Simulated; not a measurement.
Results of a calculation; reference values are marked as such.
Species: neutral caesium. Configuration: [Xe] 6s1.

Level of theory: scalar-relativistic Kohn-Sham, revPBE, spin-polarised, spherical densities, finite nucleus; open shells are filled with parallel spins first (spin-orbit coupling, left out, can overturn this in heavy ions); Fermi nuclear charge, rms radius 4.8041 fm (a radial shooting solver on a logarithmic mesh with Libxc functionals).

Energy parts (eV):
part                      energy
total                 -211892.22
kinetic                223236.47
electron-nucleus      -512742.51
Hartree                 82845.29
exchange-correlation    -5231.47

Orbitals (lengths in bohr, moments of r in powers of bohr; <r^-3> diverges for s and p1/2; r(max) is where P^2 peaks):
1s up: occ. 1; eigenvalue (eV) -35797.97; <1/r> 59.40; <r^2> 0.0009250; r(max) 0.01678
1s down: occ. 1; eigenvalue (eV) -35797.96; <1/r> 59.40; <r^2> 0.0009250; r(max) 0.01678
2s up: occ. 1; eigenvalue (eV) -5615.378; <1/r> 13.64; <r^2> 0.01483; r(max) 0.09488
2s down: occ. 1; eigenvalue (eV) -5615.376; <1/r> 13.64; <r^2> 0.01483; r(max) 0.09488
2p up: occ. 3; eigenvalue (eV) -5037.082; <1/r> 13.00; <r^2> 0.01177; r(max) 0.07619; <r^-3> 6586
2p down: occ. 3; eigenvalue (eV) -5037.080; <1/r> 13.00; <r^2> 0.01177; r(max) 0.07619; <r^-3> 6586
3s up: occ. 1; eigenvalue (eV) -1167.414; <1/r> 4.918; <r^2> 0.1021; r(max) 0.2725
3s down: occ. 1; eigenvalue (eV) -1167.411; <1/r> 4.918; <r^2> 0.1021; r(max) 0.2725
3p up: occ. 3; eigenvalue (eV) -981.3095; <1/r> 4.668; <r^2> 0.1022; r(max) 0.2666; <r^-3> 1283
3p down: occ. 3; eigenvalue (eV) -981.3062; <1/r> 4.668; <r^2> 0.1022; r(max) 0.2666; <r^-3> 1283
3d up: occ. 5; eigenvalue (eV) -708.2591; <1/r> 4.423; <r^2> 0.08838; r(max) 0.2204; <r^-3> 176.6
3d down: occ. 5; eigenvalue (eV) -708.2561; <1/r> 4.423; <r^2> 0.08838; r(max) 0.2204; <r^-3> 176.6
4s up: occ. 1; eigenvalue (eV) -220.2804; <1/r> 2.016; <r^2> 0.5447; r(max) 0.6427
4s down: occ. 1; eigenvalue (eV) -220.2738; <1/r> 2.016; <r^2> 0.5447; r(max) 0.6427
4p up: occ. 3; eigenvalue (eV) -160.7941; <1/r> 1.854; <r^2> 0.6220; r(max) 0.6731; <r^-3> 262.1
4p down: occ. 3; eigenvalue (eV) -160.7864; <1/r> 1.854; <r^2> 0.6219; r(max) 0.6731; <r^-3> 262.1
4d up: occ. 5; eigenvalue (eV) -74.2053; <1/r> 1.583; <r^2> 0.8149; r(max) 0.7208; <r^-3> 28.45
4d down: occ. 5; eigenvalue (eV) -74.1938; <1/r> 1.584; <r^2> 0.8147; r(max) 0.7208; <r^-3> 28.45
5s up: occ. 1; eigenvalue (eV) -26.6874; <1/r> 0.7524; <r^2> 3.426; r(max) 1.546
5s down: occ. 1; eigenvalue (eV) -26.6487; <1/r> 0.7531; <r^2> 3.416; r(max) 1.547
5p up: occ. 3; eigenvalue (eV) -13.5080; <1/r> 0.6209; <r^2> 4.991; r(max) 1.783; <r^-3> 30.71
5p down: occ. 3; eigenvalue (eV) -13.4315; <1/r> 0.6232; <r^2> 4.943; r(max) 1.782; <r^-3> 30.95
6s up: occ. 1; eigenvalue (eV) -2.2354; <1/r> 0.2186; <r^2> 36.64; r(max) 4.912

The highest occupied level is 6s up at -2.235 eV. For comparison, the ionisation energy in NIST's Atomic Spectra Database is 3.894 eV (measured). In exact Kohn-Sham theory the highest level is minus the ionisation energy, but local and semilocal functionals leave it too shallow, through self-interaction and a potential that decays too fast; potentials with the right tail come closer. The density falls to 0.001 e/bohr^3 at r = 4.74 bohr. The spin density at the nucleus is 7.289 e/bohr^3 (1s 0.032, 2s 0.009, 3s -0.001, 4s -0.002, 5s -0.169, 6s 7.420). Spin moment in Bohr magnetons: 1. The electron density at the nucleus is 3.067e+05 e/bohr^3 (large components only).

Cost: the run behind this needed 0.32 s of wall time on one thread (processor not recorded).
